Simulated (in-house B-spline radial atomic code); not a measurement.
Inner levels of hassium as electrons are removed. A shift is the extra binding of the orbital against the neutral atom ([Rn] 5f14 6d3/2(4) 6d5/2(2) 7s2). The density at the nucleus is averaged over the nuclear charge. Computed with an all-electron radial atomic-structure program (B-spline basis): Dirac-Hartree-Fock, jj configuration that fills j = l - 1/2 first, finite nuclei.

For ions that NIST doesn't list, the configuration is carried over from the isoelectronic series.

A number in brackets counts the electrons of a j subshell.

| ion | configuration | shift of 3p3/2 (eV) | shift of 3d3/2 (eV) | shift of 2p1/2 (eV) | radius of 3p3/2 (bohr) | radius of 3d3/2 (bohr) | radius of 2p1/2 (bohr) | Σ<r²> (bohr²) | change of density at nucleus (bohr⁻³) |
| --- | --- | --- | --- | --- | --- | --- | --- | --- | --- |
| Hs59+ | [Kr] 4d10 4f5/2(3) | 3026.83 | 3058.84 | 3119.94 | 0.12676 | 0.1084 | 0.033917 | 1.7955 | -52004.4 |
| Hs60+ | [Kr] 4d10 4f5/2(2) | 3142.04 | 3172.73 | 3237.49 | 0.12666 | 0.10828 | 0.033918 | 1.7192 | -49173.1 |
| Hs61+ | [Kr] 4d10 4f5/2(1) | 3258.51 | 3287.85 | 3356.5 | 0.12656 | 0.10815 | 0.033919 | 1.6449 | -46278.1 |
| Hs62+ | [Kr] 4d10 | ? | ? | ? | ? | ? | ? | ? | ? |
| Hs63+ | [Kr] 4d3/2(4) 4d5/2(5) | 3486.04 | 3518.08 | 3602.32 | 0.12633 | 0.10791 | 0.033918 | 1.4874 | -39609.3 |
| Hs64+ | [Kr] 4d3/2(4) 4d5/2(4) | 3596.72 | 3632.86 | 3728.86 | 0.1262 | 0.10779 | 0.033916 | 1.4039 | -35842.8 |
| Hs65+ | [Kr] 4d3/2(4) 4d5/2(3) | ? | ? | ? | ? | ? | ? | ? | ? |
| Hs66+ | [Kr] 4d3/2(4) 4d5/2(2) | 3820.6 | 3865.22 | 3985.49 | 0.12594 | 0.10755 | 0.03391 | 1.241 | -28140.6 |
| Hs67+ | [Kr] 4d3/2(4) 4d5/2(1) | ? | ? | ? | ? | ? | ? | ? | ? |
| Hs68+ | [Kr] 4d3/2(4) | 4047.84 | 4101.27 | 4246.84 | 0.12566 | 0.1073 | 0.033905 | 1.0836 | -20213.1 |
| Hs69+ | [Kr] 4d3/2(3) | 4166.08 | 4220.45 | 4382.56 | 0.12552 | 0.10731 | 0.033899 | 1.0108 | -15708 |

Q: Fill in the row of Hs62+.

A: shift of 3p3/2 (eV): 3376.22; shift of 3d3/2 (eV): 3404.22; shift of 2p1/2 (eV): 3476.96; radius of 3p3/2 (bohr): 0.12646; radius of 3d3/2 (bohr): 0.10803; radius of 2p1/2 (bohr): 0.03392; Σ<r²> (bohr²): 1.5724; change of density at nucleus (bohr⁻³): -43319.4.

Q: Fill in the row of Hs65+.

A: shift of 3p3/2 (eV): 3708.24; shift of 3d3/2 (eV): 3748.58; shift of 2p1/2 (eV): 3856.59; radius of 3p3/2 (bohr): 0.12607; radius of 3d3/2 (bohr): 0.10767; radius of 2p1/2 (bohr): 0.033913; Σ<r²> (bohr²): 1.3217; change of density at nucleus (bohr⁻³): -32019.8.

Q: Fill in the row of Hs67+.

A: shift of 3p3/2 (eV): 3933.8; shift of 3d3/2 (eV): 3982.78; shift of 2p1/2 (eV): 4115.58; radius of 3p3/2 (bohr): 0.1258; radius of 3d3/2 (bohr): 0.10742; radius of 2p1/2 (bohr): 0.033908; Σ<r²> (bohr²): 1.1616; change of density at nucleus (bohr⁻³): -24205.1.

Time and hardware: 12 timed runs behind this took 0.35 to 2.5 s of wall time each (median 0.52 s), on one thread (processor not recorded).
